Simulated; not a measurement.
Values are calculated unless marked as measured or tabulated.
All-electron atom: Bh IV in [Rn] 5f14 6d4. Code: a radial shooting solver on a logarithmic mesh with Libxc functionals. Model: scalar-relativistic Kohn-Sham, PBE, spin-polarised, spherical densities, finite nucleus; open shells are filled with parallel spins first (spin-orbit coupling, left out, can overturn this in heavy ions); Fermi nuclear charge, rms radius 5.97 fm (estimated from 0.836 A^(1/3) + 0.57 fm).

Normalised radial functions P(r) = r R(r), r in bohr:

r	6p up	5f down
0.0008664	0.0037	0.0000
0.001184	0.0059	0.0000
0.001604	0.0094	0.0000
0.002191	0.0150	0.0000
0.00297	0.0236	0.0000
0.004057	0.0371	0.0000
0.005499	0.0565	0.0000
0.007512	0.0848	0.0001
0.01018	0.1208	0.0004
0.01391	0.1632	0.0013
0.01885	0.1985	0.0037
0.02575	0.2049	0.0106
0.03518	0.1472	0.0282
0.04768	0.0085	0.0684
0.06514	-0.1811	0.1544
0.08828	-0.2817	0.3016
0.1206	-0.1353	0.5056
0.1635	0.2108	0.6629
0.2233	0.3824	0.5939
0.3026	0.0336	0.1576
0.4135	-0.4944	-0.5528
0.5603	-0.4032	-1.1047
0.7655	0.3634	-1.1869
1.037	0.9731	-0.8733
1.417	0.9488	-0.4605
1.936	0.5266	-0.1737
2.624	0.1755	-0.0463
3.585	0.0300	-0.0070
4.859	0.0024	-0.0006
6.638	0.0001	0.0000

6p up: eigenvalue -73.046 eV, 4 radial nodes at r = 0.0484, 0.137, 0.308, 0.670 bohr, <r> = 1.32 bohr, 90 % of the charge inside 1.90 bohr. 5f down: eigenvalue -64.592 eV, 1 radial node at r = 0.326 bohr, <r> = 0.825 bohr, 90 % of the charge inside 1.26 bohr.

The run behind this took 0.41 s (wall time) on one thread (processor not recorded).
